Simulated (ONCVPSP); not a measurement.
Pseudopotential generation for palladium: ONCV, PBEsol, scalar-relativistic.

ONCVPSP 4.0.1 was run on this input:

```
# ATOM AND REFERENCE CONFIGURATION
# atsym  z   nc   nv     iexc    psfile
  Pd 46.00    6    3  -116133      upf
#
#   n    l    f
    1    0    2.00
    2    0    2.00
    2    1    6.00
    3    0    2.00
    3    1    6.00
    3    2   10.00
    4    0    2.00
    4    1    6.00
    4    2   10.00
#
# PSEUDOPOTENTIAL AND OPTIMIZATION
# lmax
    2
#
#   l,   rc,      ep,       ncon, nbas, qcut
    0    0.90    0.00    3    7    6.50
    1    1.60    0.00    3    6    9.50
    2    1.40    0.00    4    7    7.40
#
# LOCAL POTENTIAL
# lloc, lpopt,  rc(5),   dvloc0
    4    5    0.70    0.00
#
# VANDERBILT-KLEINMAN-BYLANDER PROJECTORs
# l, nproj, debl
    0    1    1.30
    1    3    0.90
    2    3    3.90
#
# MODEL CORE CHARGE
# icmod, fcfact, rcfact
    0    0.00    0.00
#
# LOG DERIVATIVE ANALYSIS
# epsh1, epsh2, depsh
   -5.00    5.00    0.04
#
# OUTPUT GRID
# rlmax, drl
    6.00    0.01
#
# TEST CONFIGURATIONS
# ncnf
    4
# nvcnf
#   n    l    f
    3
    4    0    2.00
    4    1    6.00
    4    2    9.00
#
    3
    4    0    2.00
    4    1    6.00
    4    2    8.00
#
    3
    4    0    2.00
    4    1    6.00
    4    2    7.00
#
    4
    4    0    2.00
    4    1    6.00
    4    2    8.00
    5    0    1.00
#
```

Command:

```bash
oncvpsp.x < Pd.dat > Pd.out
```

The program printed (shortened: citation, most of the input echo, consistency checks and plot data are left out):

```
ONCVPSP  (Optimized Norm-Conservinng Vanderbilt PSeudopotential)
scalar-relativistic version 4.0.1

#   n    l    f        energy (Ha)
    1    0    2.00    -8.8759055E+02
    2    0    2.00    -1.2959549E+02
    2    1    6.00    -1.1621035E+02
    3    0    2.00    -2.3353063E+01
    3    1    6.00    -1.8954168E+01
    3    2   10.00    -1.1961861E+01
    4    0    2.00    -3.1328104E+00
    4    1    6.00    -1.8794005E+00
    4    2   10.00    -1.4885561E-01

Reference configufation results
  iterations    34
  all-electron total energy (Ha)   -5.04343219D+03

Begin loop to  construct optimized pseudo wave functions
and semi-local pseudopoentials for all angular momenta

Calculating optimized projector #   1

 for l=   0

    Fraction of norm inside rc  0.474134
    Optimizing pswf for qcut=   6.48 a_B^-1,  ecut=  20.98 Ha
    Residual kinetic energy error=  4.35D-02 Ha

    Energy error per electron        Cutoff
         Ha          eV             Ha
         0.01000     0.27211       53.11
         0.00100     0.02721      164.26

WARNING wellstate: negative energy specified for n= 5 l=  1
WARNING scattering state with energy  0.25000000
WARNING will be used for the first projector

   Wellstate for l =  1  n =  5
     eigenvalue =   0.2500
     asymptotic potential =   0.7500
     half-point radius =  3.9692

   Wellstate for l =  1  n =  6
     eigenvalue =   1.1500
     asymptotic potential =   1.6500
     half-point radius =  4.3345

Calculating optimized projector #   1

 for l=   1

    Fraction of norm inside rc  0.917336
    Optimizing pswf for qcut=   9.51 a_B^-1,  ecut=  45.22 Ha
    Residual kinetic energy error=  1.19D-07 Ha

    Energy error per electron        Cutoff
         Ha          eV             Ha
         0.01000     0.27211       13.21
         0.00100     0.02721       17.20
         0.00010     0.00272       30.92
         0.00001     0.00027       36.95

Calculating optimized projector #   2

 for l=   1

    Fraction of norm inside rc  0.058327
    Optimizing pswf for qcut=   9.51 a_B^-1,  ecut=  45.22 Ha
    Residual kinetic energy error=  4.18D-08 Ha

    Energy error per electron        Cutoff
         Ha          eV             Ha
         0.01000     0.27211       10.67
         0.00100     0.02721       14.46
         0.00010     0.00272       26.20
         0.00001     0.00027       34.37

Calculating optimized projector #   3

 for l=   1

    Fraction of norm inside rc  0.061190
    Optimizing pswf for qcut=   9.51 a_B^-1,  ecut=  45.22 Ha
    Residual kinetic energy error=  7.07D-08 Ha

    Energy error per electron        Cutoff
         Ha          eV             Ha
         0.01000     0.27211       11.16
         0.00100     0.02721       14.98
         0.00010     0.00272       28.34
         0.00001     0.00027       35.80

   Wellstate for l =  2  n =  6
     eigenvalue =   3.7511
     asymptotic potential =   4.2511
     half-point radius =  2.8372

   Wellstate for l =  2  n =  7
     eigenvalue =   7.6511
     asymptotic potential =   8.1511
     half-point radius =  2.6613

Calculating optimized projector #   1

 for l=   2

    Fraction of norm inside rc  0.499632
    Optimizing pswf for qcut=   7.41 a_B^-1,  ecut=  27.49 Ha
    Residual kinetic energy error=  1.07D-03 Ha

    Energy error per electron        Cutoff
         Ha          eV             Ha
         0.01000     0.27211       21.60
         0.00100     0.02721       27.76
         0.00010     0.00272       74.32
         0.00001     0.00027       90.50

Calculating optimized projector #   2

 for l=   2

    Fraction of norm inside rc  0.090357
    Optimizing pswf for qcut=   7.41 a_B^-1,  ecut=  27.49 Ha
    Residual kinetic energy error=  3.20D-03 Ha

    Energy error per electron        Cutoff
         Ha          eV             Ha
         0.01000     0.27211       24.20
         0.00100     0.02721       30.88
         0.00010     0.00272       57.88
         0.00001     0.00027      101.12

Calculating optimized projector #   3

 for l=   2

    Fraction of norm inside rc  0.093934
    Optimizing pswf for qcut=   7.41 a_B^-1,  ecut=  27.49 Ha
    Residual kinetic energy error=  1.41D-02 Ha

    Energy error per electron        Cutoff
         Ha          eV             Ha
         0.01000     0.27211       28.71
         0.00100     0.02721       35.57
         0.00010     0.00272       57.97
         0.00001     0.00027      103.08

Construct Vanderbilt / Kleinmman-Bylander projectors

B matrix Hermiticity error, ll=   1
   1   2    2.4474E-04
   1   3   -3.4036E-04
   2   3    3.6468E-05

  Orthonormal projector coefficients  2.0181E+01  3.3283E+00  2.7045E-01

B matrix Hermiticity error, ll=   2
   1   2   -4.4783E-04
   1   3    6.3559E-04
   2   3    3.2143E-04

  Orthonormal projector coefficients  1.4933E+01  9.2624E+00  3.1052E+00

Pseudoatom total energy -127.703715

Diagnostic tests using Vanderbilt-Kleinman-Bylander pseudopotentials
  1 or more projectors used as specified by nproj input data

   l    rcore       rmatch      e in        delta e   norm test  slope test

   0   0.9052899   0.9327764  -3.1328104   0.0003096   1.0000240   1.0006255

   1   1.6076585   1.6564705  -1.8794005  -0.0000024   1.0001725   1.0001752
   1   1.6076585   1.6564705   0.2500000   0.0000321   1.0003106   1.0003106
   1   1.6076585   1.6564705   1.1500000   0.0000563   1.0002983   1.0002983

   2   1.4010068   1.4435444  -0.1488556   0.0000201   1.0001196   1.0001940
   2   1.4010068   1.4435444   3.7511444   0.0000969   1.0004048   1.0004048
   2   1.4010068   1.4435444   7.6511444   0.0004548   1.0004835   1.0004835

 Testing for bound ghosts
   n   l    E NL Schr. Eq   E Basis Diag.   E Cutoff

       0                       -8.913874    152.97  WARNING - GHOST(-)
   1   0       -3.132501       -3.129472    152.97

   2   1       -1.879403       -1.879395     86.66

   3   2       -0.148836       -0.136099    175.25

 Testing for highly-localized positive-energy ghosts
       l    <radius>/rc     E Basis Diag.   E Cutoff

       1        0.828395       16.689227     86.66  WARNING - GHOST(+)

Test configuration 0

   n   l     f        eae           eps        diff
   1   0  2.0000 -887.59054673
   2   0  2.0000 -129.59548749
   2   1  6.0000 -116.21034988
   3   0  2.0000  -23.35306270
   3   1  6.0000  -18.95416847
   3   2 10.0000  -11.96186137
   4   0  2.0000   -3.13281044   -3.13250086    3.10D-04
   4   1  6.0000   -1.87940045   -1.87940287   -2.42D-06
   4   2 10.0000   -0.14885561   -0.14883552    2.01D-05

    Total energies and differences
      AE_ref= -5.04343219D+03  AE_tst= -5.04343219D+03  dif=  0.00D+00
      PS_ref= -1.27703715D+02  PS_tst= -1.27703715D+02  dif=  5.40D-13
      PSP excitation error= -5.40D-13

Test configuration 1

   n   l     f        eae           eps        diff
   1   0  2.0000 -888.00707260
   2   0  2.0000 -130.01410424
   2   1  6.0000 -116.62875534
   3   0  2.0000  -23.77212804
   3   1  6.0000  -19.37323492
   3   2 10.0000  -12.38100870
   4   0  2.0000   -3.54989003   -3.54942618    4.64D-04
   4   1  6.0000   -2.29351927   -2.29340030    1.19D-04
   4   2  9.0000   -0.53720942   -0.53720407    5.35D-06

    Total energies and differences
      AE_ref= -5.04343219D+03  AE_tst= -5.04309701D+03  dif=  3.35D-01
      PS_ref= -1.27703715D+02  PS_tst= -1.27368556D+02  dif=  3.35D-01
      PSP excitation error=  1.66D-05

Test configuration 2

   n   l     f        eae           eps        diff
   1   0  2.0000 -888.52351616
   2   0  2.0000 -130.53469542
   2   1  6.0000 -117.14904247
   3   0  2.0000  -24.29043766
   3   1  6.0000  -19.89154434
   3   2 10.0000  -12.89981102
   4   0  2.0000   -4.05659057   -4.05578433    8.06D-04
   4   1  6.0000   -2.79408141   -2.79385962    2.22D-04
   4   2  8.0000   -1.00399186   -1.00395019    4.17D-05

    Total energies and differences
      AE_ref= -5.04343219D+03  AE_tst= -5.04233197D+03  dif=  1.10D+00
      PS_ref= -1.27703715D+02  PS_tst= -1.26603472D+02  dif=  1.10D+00
      PSP excitation error= -2.08D-05

Test configuration 3

psatom: WARNING lschvkbb convergence error n,l,iter=   3   2   3
ea(ii),et,emin,emax -1.488355E-01 -1.637191E-01 -1.637191E-01 -1.637191E-01
run_config: WARNING for fully non-local PS atom, stg. 1
 WARNING no output for configuration 4

Test configuration 4

psatom: WARNING lschvkbb convergence error n,l,iter=   2   0   2
ea(ii),et,emin,emax -7.410828E-01 -8.151911E-01 -8.151911E-01 -8.151911E-01
run_config: WARNING for fully non-local PS atom, stg. 2
 WARNING no output for configuration 5
```

Note: ghosts flagged at negative energy: s at -242.6 eV; GHOST(+) flagged for p at 454.1 eV. A true bound ghost makes a file unfit for plane-wave use.

The run took about 7.1 s on one core of a shared server CPU.
